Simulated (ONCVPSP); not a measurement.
How hard is this lanthanum ONCV potential?

```
Element                 : La
Generator               : ONCVPSP 4.0.1
Type                    : optimised norm-conserving Vanderbilt (ONCV)
Functional              : PBEsol
Relativity              : fully relativistic
Frozen core             : [Kr] 4d10
Valence charge          : 11
Reference configuration : 5s2 5p6 5d1 6s2
Partial waves           : 5s+6s: rc 2.75 bohr, ncon 3, nbas 7, qcut 4.3 1/bohr, 2 projectors; 5p: rc 2.70 bohr, ncon 4, nbas 7, qcut 5.5 1/bohr, 2 projectors, debl 2.4 Ha; 5d: rc 2.85 bohr, ncon 4, nbas 8, qcut 3.7 1/bohr, 2 projectors, debl 1.4 Ha; f scattering state at 0.06 Ha: rc 2.90 bohr, ncon 3, nbas 6, qcut 4.3 1/bohr, 2 projectors, debl 0.8 Ha
Local potential         : polynomial inside 2.10 bohr (lpopt 4, dvloc0 0 Ha)
Core correction         : polynomial model core, fcfact 0.2
```

Open shells are filled in proportion to 2j + 1.

In the f channel the program set the typed energies aside and used -0.157, 0.643 Ha (j = l + 1/2; the other j can differ).

Question: For each optimised wave give the share of its norm inside rc, the residual kinetic energy above qcut (Ha) and the cutoffs (Ha) for errors of 10, 1, 0.1 and 0.01 mHa per electron.

Answer:

```csv
wave,norm inside rc,residual KE,10 mHa,1 mHa,0.1 mHa,0.01 mHa
5s,0.976,1.4e-06,2.0,5.2,6.9,8.4
6s,0.106,3.4e-06,1.8,5.2,7.2,8.9
5p j=3/2,0.907,7.5e-08,3.5,6.1,9.9,11.8
p projector 2 j=3/2,0.154,2.9e-06,4.2,9.7,12.4,14.2
5p j=1/2,0.929,6.0e-08,3.9,5.2,8.8,11.3
p projector 2 j=1/2,0.160,2.9e-06,4.4,9.0,12.2,14.2
5d j=5/2,0.529,7.9e-05,4.0,5.4,7.1,16.9
d projector 2 j=5/2,0.176,9.8e-04,5.1,6.8,10.6,20.2
5d j=3/2,0.549,1.0e-04,4.1,5.5,7.3,21.7
d projector 2 j=3/2,0.178,1.2e-03,5.2,6.9,11.0,23.6
f projector 1 j=7/2,0.972,6.8e-03,9.3,20.0,44.4,97.8
f projector 2 j=7/2,0.180,2.5e-02,11.5,25.1,41.6,81.2
f projector 1 j=5/2,0.974,7.0e-03,9.3,20.1,44.7,98.4
f projector 2 j=5/2,0.182,2.5e-02,11.6,25.2,41.8,81.6
```

The occupied waves need 6.1 Ha and 9.9 Ha for 1 and 0.1 mHa. The cutoffs count occupied waves only; projector 2 of the f channel, the hardest unoccupied one, needs 25 Ha at the loose tolerance.

Cost: the ONCVPSP run behind this needed 9.2 s (wall time) on one thread (processor not recorded).
